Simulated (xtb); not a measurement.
xtb input (GFN1-xTB):

```bash
xtb mol.xyz --gfn 1 --sp --chrg 0 --uhf 1
```
mol.xyz:
```
17

C      2.77981148    -0.17098900    -0.12584538
C      1.47525238     0.10703501    -0.78958576
C      0.57267266     0.98195761     0.03567608
C     -0.57983380     0.64179947     0.60829462
C     -1.28012527    -0.68220952     0.55241454
C     -2.62571640    -0.59691299    -0.17710491
H      3.66607344    -0.38505881    -0.70733497
H      2.83419652    -0.27144666     0.94934368
H      1.65775165     0.58904950    -1.75724323
H      0.96735056    -0.83702599    -1.03201184
H      0.93594580     1.99444876     0.18536881
H     -1.10159491     1.40886173     1.17569819
H     -1.45530436    -1.03052130     1.57620508
H     -0.65180871    -1.43629314     0.07642324
H     -3.27831882     0.14387486     0.29012679
H     -2.48310977    -0.30218800    -1.21828921
H     -3.14354781    -1.55778430    -0.16138170
```

Output:

```
           -------------------------------------------------
          |                Calculation Setup                |
           -------------------------------------------------

           -------------------------------------------------
          |                 G F N 1 - x T B                 |
           -------------------------------------------------

        Reference                      10.1021/acs.jctc.7b00118
      * Hamiltonian:
        H0-scaling (s, p, d)           1.850000    2.250000    2.000000
        zeta-weighting                 0.000000
      * Dispersion:
        s8                             2.400000
        a1                             0.630000
        a2                             5.000000
        s9                             0.000000
      * Repulsion:
        kExp                           1.500000
        rExp                           1.000000
      * Coulomb:
        alpha                          2.000000
        third order                    atomic
        anisotropic                    false
      * Halogen bond correction:
        rad-scale                      1.300000
        damping                        0.440000

          ...................................................
          :                      SETUP                      :
          :.................................................:
          :  # basis functions                  46          :
          :  # atomic orbitals                  46          :
          :  # shells                           34          :
          :  # electrons                        35          :
          :  # halogen bonds                     0          :
          :  max. iterations                   250          :
          :  Hamiltonian                  GFN1-xTB          :
          :  restarted?                      false          :
          :  GBSA solvation                  false          :
          :  PC potential                    false          :
          :  electronic temp.          300.0000000     K    :
          :  accuracy                    1.0000000          :
          :  -> integral cutoff          0.2500000E+02      :
          :  -> integral neglect         0.1000000E-07      :
          :  -> SCF convergence          0.1000000E-05 Eh   :
          :  -> wf. convergence          0.2000000E-04 e    :
          :  Broyden damping             0.4000000          :
          :  net charge                          0          :
          :  unpaired electrons                  1          :
          ...................................................

 iter      E             dE          RMSdq      gap      omega  full diag
   1    -18.7668389 -0.187668E+02  0.826E+00    3.32       0.0  T
   2    -18.7912164 -0.243775E-01  0.501E+00    2.90       1.0  T
   3    -18.7920306 -0.814235E-03  0.460E-01    2.84       1.0  T
   4    -18.7932751 -0.124444E-02  0.289E-02    2.90       1.0  T
   5    -18.7932803 -0.522550E-05  0.702E-03    2.88       3.5  T
   6    -18.7932805 -0.248717E-06  0.188E-03    2.88      12.9  T
   7    -18.7932805 -0.178956E-07  0.418E-04    2.88      58.0  T
   8    -18.7932805 -0.128477E-08  0.531E-05    2.88     457.0  T
   9    -18.7932805 -0.134968E-10  0.154E-05    2.88    1576.4  T

   *** convergence criteria satisfied after 9 iterations ***

         #    Occupation            Energy/Eh            Energy/eV
      -------------------------------------------------------------
         1        2.0000           -0.6560790             -17.8528
       ...           ...                  ...                  ...
        12        2.0000           -0.5056473             -13.7594
        13        2.0000           -0.5004031             -13.6167
        14        2.0000           -0.4843528             -13.1799
        15        2.0000           -0.4752441             -12.9321
        16        2.0000           -0.4629205             -12.5967
        17        2.0000           -0.4257506             -11.5853
        18        1.0000           -0.3431034              -9.3363 (HOMO)
        19                         -0.2371354              -6.4528 (LUMO)
        20                         -0.1247193              -3.3938
        21                         -0.1240658              -3.3760
        22                         -0.1030305              -2.8036
        23                         -0.1000176              -2.7216
       ...                                ...                  ...
        46                          0.5970997              16.2479
      -------------------------------------------------------------
                  HL-Gap            0.1059680 Eh            2.8835 eV
             Fermi-level           -0.3372732 Eh           -9.1777 eV

 SCC (total)                   0 d,  0 h,  0 min,  0.013 sec
 SCC setup                      ...        0 min,  0.000 sec (  0.707%)
 Dispersion                     ...        0 min,  0.000 sec (  0.420%)
 classical contributions        ...        0 min,  0.000 sec (  0.212%)
 integral evaluation            ...        0 min,  0.003 sec ( 24.809%)
 iterations                     ...        0 min,  0.003 sec ( 22.141%)
 molecular gradient             ...        0 min,  0.006 sec ( 50.334%)
 printout                       ...        0 min,  0.000 sec (  1.272%)

         :::::::::::::::::::::::::::::::::::::::::::::::::::::
         ::                     SUMMARY                     ::
         :::::::::::::::::::::::::::::::::::::::::::::::::::::
         :: total energy             -18.511618959465 Eh    ::
         :: gradient norm              0.013420180340 Eh/a0 ::
         :: HOMO-LUMO gap              2.883536160612 eV    ::
         ::.................................................::
         :: SCC energy               -18.793280547985 Eh    ::
         :: -> electrostatic           0.000790870945 Eh    ::
         :: repulsion energy           0.287662432671 Eh    ::
         :: dispersion energy         -0.006000844151 Eh    ::
         :: halogen bond corr.         0.000000000000 Eh    ::
         :: add. restraining           0.000000000000 Eh    ::
         :: total charge               0.000000000000 e     ::
         :::::::::::::::::::::::::::::::::::::::::::::::::::::

           -------------------------------------------------
          |                Property Printout                |
           -------------------------------------------------

    * Orbital Energies and Occupations

         #    Occupation            Energy/Eh            Energy/eV
      -------------------------------------------------------------
         1        2.0000           -0.6560790             -17.8528
       ...           ...                  ...                  ...
         6        2.0000           -0.5792451             -15.7621
         7        2.0000           -0.5664287             -15.4133
         8        2.0000           -0.5455367             -14.8448
         9        2.0000           -0.5404907             -14.7075
        10        2.0000           -0.5248531             -14.2820
        11        2.0000           -0.5121098             -13.9352
        12        2.0000           -0.5056473             -13.7594
        13        2.0000           -0.5004031             -13.6167
        14        2.0000           -0.4843528             -13.1799
        15        2.0000           -0.4752441             -12.9321
        16        2.0000           -0.4629205             -12.5967
        17        2.0000           -0.4257506             -11.5853
        18        1.0000           -0.3431034              -9.3363 (HOMO)
        19                         -0.2371354              -6.4528 (LUMO)
        20                         -0.1247193              -3.3938
        21                         -0.1240658              -3.3760
        22                         -0.1030305              -2.8036
        23                         -0.1000176              -2.7216
        24                         -0.0964036              -2.6233
        25                         -0.0788049              -2.1444
        26                         -0.0753250              -2.0497
        27                         -0.0562905              -1.5317
        28                         -0.0528368              -1.4378
        29                         -0.0458018              -1.2463
       ...                                ...                  ...
        46                          0.5970997              16.2479
      -------------------------------------------------------------
                  HL-Gap            0.1059680 Eh            2.8835 eV
             Fermi-level           -0.3372732 Eh           -9.1777 eV

  Mulliken/CM5 charges         n(s)   n(p)   n(d)
     1C    -0.10822 -0.21390   1.067  3.041  0.000
     2C    -0.02241 -0.12576   1.020  3.003  0.000
     3C    -0.04366 -0.10546   1.066  2.977  0.000
     4C    -0.04435 -0.10666   1.066  2.978  0.000
     5C    -0.03663 -0.14528   1.022  3.015  0.000
     6C    -0.08110 -0.23133   1.007  3.074  0.000
     7H     0.03181  0.08349   0.968  0.000  0.000
     8H     0.03152  0.08406   0.968  0.000  0.000
     9H     0.03520  0.08986   0.965  0.000  0.000
    10H     0.04262  0.09821   0.957  0.000  0.000
    11H     0.02772  0.08400   0.972  0.000  0.000
    12H     0.02630  0.08249   0.974  0.000  0.000
    13H     0.03026  0.08484   0.970  0.000  0.000
    14H     0.02528  0.08154   0.975  0.000  0.000
    15H     0.02869  0.08024   0.971  0.000  0.000
    16H     0.02791  0.07963   0.972  0.000  0.000
    17H     0.02907  0.08003   0.971  0.000  0.000

Wiberg/Mayer (AO) data.
largest (>0.10) Wiberg bond orders for each atom

 ---------------------------------------------------------------------------
     #   Z sym  total        # sym  WBO       # sym  WBO       # sym  WBO
 ---------------------------------------------------------------------------
     1   6 C    3.184 --     2 C    1.079     8 H    0.989     7 H    0.987
     2   6 C    3.999 --     1 C    1.079     3 C    1.008     9 H    0.954
                            10 H    0.925
     3   6 C    3.993 --     4 C    1.925     2 C    1.008    11 H    0.971
     4   6 C    3.994 --     3 C    1.925     5 C    1.023    12 H    0.970
     5   6 C    3.998 --     4 C    1.023     6 C    1.001    14 H    0.973
                            13 H    0.967
     6   6 C    3.996 --     5 C    1.001    16 H    0.989    15 H    0.988
                            17 H    0.987
     7   1 H    1.004 --     1 C    0.987
     8   1 H    1.005 --     1 C    0.989
     9   1 H    1.012 --     2 C    0.954
    10   1 H    1.011 --     2 C    0.925
    11   1 H    1.006 --     3 C    0.971
    12   1 H    1.004 --     4 C    0.970
    13   1 H    1.009 --     5 C    0.967
    14   1 H    1.009 --     5 C    0.973
    15   1 H    1.005 --     6 C    0.988
    16   1 H    1.006 --     6 C    0.989
    17   1 H    1.005 --     6 C    0.987
 ---------------------------------------------------------------------------

Topologies differ in total number of bonds
Writing topology from bond orders to xtbtopo.mol

 dipole moment from electron density (au)
     X       Y       Z
  -0.1949  -0.0990  -0.1056  total (Debye):    0.617

           -------------------------------------------------
          | TOTAL ENERGY              -18.511618959465 Eh   |
          | GRADIENT NORM               0.013420180340 Eh/α |
          | HOMO-LUMO GAP               2.883536160612 eV   |
           -------------------------------------------------

------------------------------------------------------------------------
------------------------------------------------------------------------
 total:
Note: The following floating-point exceptions are signalling: IEEE_DENORMAL
normal termination of xtb
 SCF:
```
